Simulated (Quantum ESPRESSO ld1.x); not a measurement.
The numbers below are computed, except where a source is named.
All-electron atom: Re3+ in [Xe] 4f14 5d4.

Level of theory: scalar-relativistic Kohn-Sham, PBE, spin-unpolarised, spherical densities, point nucleus (ld1.x of Quantum ESPRESSO 7.5).

Energy parts (hartree):
total: -16690.293
kinetic: 18448.251
electron-nucleus: -41240.605
Hartree: 6431.597
exchange-correlation: -329.536

Orbitals (lengths in bohr, moments of r in powers of bohr; r(max) is where P^2 peaks):
\begin{tabular}{lrrr}
orbital & occ. & eigenvalue (hartree) & r(max) \\ \hline
1s & 2 & -2634.85 & 0.011 \\
2s & 2 & -457.740 & 0.065 \\
2p & 6 & -399.555 & 0.053 \\
3s & 2 & -106.822 & 0.182 \\
3p & 6 & -89.6687 & 0.181 \\
3d & 10 & -70.2389 & 0.147 \\
4s & 2 & -23.1650 & 0.412 \\
4p & 6 & -17.5397 & 0.433 \\
4d & 10 & -10.4855 & 0.443 \\
5s & 2 & -4.22724 & 0.940 \\
5p & 6 & -2.81277 & 1.06 \\
4f & 14 & -2.65583 & 0.416 \\
5d & 4 & -1.21493 & 1.37 \\
\end{tabular}

The highest occupied level is 5d at -33.060 eV. For comparison, the ionisation energy in NIST's Atomic Spectra Database is 39 eV (theoretical). In exact Kohn-Sham theory the highest level is minus the ionisation energy, but local and semilocal functionals leave it too shallow, through self-interaction and a potential that decays too fast; potentials with the right tail come closer. Summed over all electrons, <r^2> = 36.59 bohr^2, which gives a Langevin (diamagnetic) susceptibility term of -29 x 10^-6 cm^3/mol. The density falls to 0.001 e/bohr^3 at r = 3.43 bohr.

Beside tabulated values, note that spin-unpolarised runs miss the spin-polarisation part of the exchange energy of open shells.

Time and hardware: the run behind this needed 2 s on one thread (processor not recorded).
